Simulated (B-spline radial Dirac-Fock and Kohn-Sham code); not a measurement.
**Ionisation cross sections of I⁺ by electron impact**

System: I⁺, 1s2 2s2 2p6 3s2 3p6 3d10 4s2 4p6 4d10 5s2 5p4.

Input file task.json (cfg lists n, l and occupation; rrms is the nuclear radius in fm):

```json
{"items": [{
  "Z": 53,
  "q": 1,
  "cfg": [[1, 0, 2], [2, 0, 2], [2, 1, 6], [3, 0, 2], [3, 1, 6], [3, 2, 10], [4, 0, 2], [4, 1, 6], [4, 2, 10], [5, 0, 2], [5, 1, 4]],
  "A": 127,
  "rrms": 4.75,
  "do": "impact",
  "T": [10.0, 15.0, 20.0, 30.0, 40.0, 50.0, 70.0, 100.0, 150.0, 200.0, 300.0, 500.0, 1000.0, 2000.0, 3000.0, 5000.0, 10000.0, 15000.0, 20000.0, 30000.0, 50000.0, 100000.0, 200000.0, 300000.0, 1000000.0],
  "ie": 19.1313
}]}
```

Run with: `python xray2_run.py task.json out`

The computed values come from an atomic code on a B-spline grid: the relativistic binary-encounter-Bethe (RBEB) model with Dirac-Fock orbital kinetic energies; direct ionisation only. For shells bound by less than 100 eV the term U + B of the denominator is divided by n when n is 3 or more, and by 2 for n = 1, 2 in singly charged ions. Excitation-autoionisation and multiple ionisation are left out; it is a semi-empirical estimate, least reliable for totals near the maximum.

Orbital inputs (open shells are filled statistically over j, and the NIST value is set on the highest orbital of the configuration average):

```tsv
subshell	N	B (eV)	source of B	U (eV)
1s	2	33370.8	Dirac-Fock −ε	42208.9
2s	2	5262.3	Dirac-Fock −ε	9194.1
2p1/2	2	4923.7	Dirac-Fock −ε	9131.6
2p3/2	4	4623.8	Dirac-Fock −ε	8055.5
3s	2	1112.4	Dirac-Fock −ε	2681.1
3p1/2	2	971.4	Dirac-Fock −ε	2592.8
3p3/2	4	913.4	Dirac-Fock −ε	2356.6
3d3/2	4	668.0	Dirac-Fock −ε	2210.8
3d5/2	6	655.9	Dirac-Fock −ε	2153.6
4s	2	220.8	Dirac-Fock −ε	724.9
4p1/2	2	169.3	Dirac-Fock −ε	654.6
4p3/2	4	157.9	Dirac-Fock −ε	600.1
4d3/2	4	73.29	Dirac-Fock −ε	456.0
4d5/2	6	71.46	Dirac-Fock −ε	443.0
5s	2	32.23	Dirac-Fock −ε	116.7
5p1/2	1.33	20.34	NIST ionisation energy + computed splitting	86.53
5p3/2	2.67	19.13	NIST ionisation energy	78.07
```

```
T (eV)  total (b)  K shell (b)  L shell (b)  M shell (b)  N shell (b)  O shell (b)
    20   5.44e+06            –            –            –            –     5.44e+06
    30   8.13e+07            –            –            –            –     8.13e+07
    40   1.30e+08            –            –            –            –     1.30e+08
    50   1.58e+08            –            –            –            –     1.58e+08
    70   1.77e+08            –            –            –            –     1.77e+08
   100   1.84e+08            –            –            –     8.62e+06     1.76e+08
   150   1.75e+08            –            –            –     1.81e+07     1.57e+08
   200   1.61e+08            –            –            –     2.25e+07     1.38e+08
   300   1.36e+08            –            –            –     2.54e+07     1.11e+08
   500   1.04e+08            –            –            –     2.43e+07     7.95e+07
  1000   6.67e+07            –            –        78800     1.88e+07     4.78e+07
  2000   4.06e+07            –            –       236000     1.28e+07     2.76e+07
  3000   2.98e+07            –            –       283000     9.74e+06     1.98e+07
  5000   2.00e+07            –          147       291000     6.74e+06     1.29e+07
 10000   1.14e+07            –         2560       240000     3.96e+06     7.20e+06
 15000   8.19e+06            –         3460       199000     2.88e+06     5.12e+06
 20000   6.48e+06            –         3750       170000     2.29e+06     4.02e+06
 30000   4.68e+06            –         3760       133000     1.66e+06     2.88e+06
 50000   3.14e+06         8.27         3370        96500     1.12e+06     1.92e+06
100000   1.91e+06         20.2         2630        62700       686000     1.16e+06
200000   1.26e+06         25.4         2030        43400       457000       761000
300000   1.05e+06         26.9         1800        36800       381000       631000
 1e+06     808000         32.4         1590        29800       295000       481000
```

On this grid the total peaks at 100 eV with 1.84 × 10⁻¹⁶ cm², about 5.2 times the lowest threshold.
